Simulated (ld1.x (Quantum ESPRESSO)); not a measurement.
Building the ultrasoft potential for Tm (Z = 69) (LDA (PZ), scalar-relativistic).

| Quantity | Value |
| --- | --- |
| Element | thulium (Tm) |
| Generator | ld1.x (Quantum ESPRESSO) 7.5 |
| Type | ultrasoft |
| Functional | LDA (PZ) |
| Relativity | scalar-relativistic |
| Frozen core | [Kr] 4d10 4f12 |
| Valence charge | 11 |
| Reference configuration | 5s2 5p6 5d1 6s1.5 6p0 (charge +0.5) |
| Partial waves | 5s (bound): rcut 1.55, rcutus 1.65 bohr; 6s (bound): rcut 1.55, rcutus 1.65 bohr; 5p (bound): rcut 2.00, rcutus 2.80 bohr; 6p (bound, empty): rcut 2.00, rcutus 2.80 bohr; 5d (bound): rcut 2.60, rcutus 3.65 bohr; 5d channel at 0.85 Ry: rcut 2.60, rcutus 3.65 bohr |
| Local potential | all-electron potential smoothed inside 3.20 bohr (lloc = -1) |
| Core correction | a·sin(br)/r model core inside 1.25 bohr |
| Augmentation charge | built from norm-conserving waves at rcut, not smoothed further |

Does the generator finish with these settings?

No. ld1.x (Quantum ESPRESSO) 7.5 stopped with "run_pseudo: Errors in PS-KS equation": the pseudo-atom solver did not find the valence states with the expected number of nodes, which is the usual sign of a ghost state. Before that it printed "Warning: n=1, l=0 expected 0 nodes, found 1".

The calculation behind this lasted 1.2 s of wall time on one thread (processor not recorded).
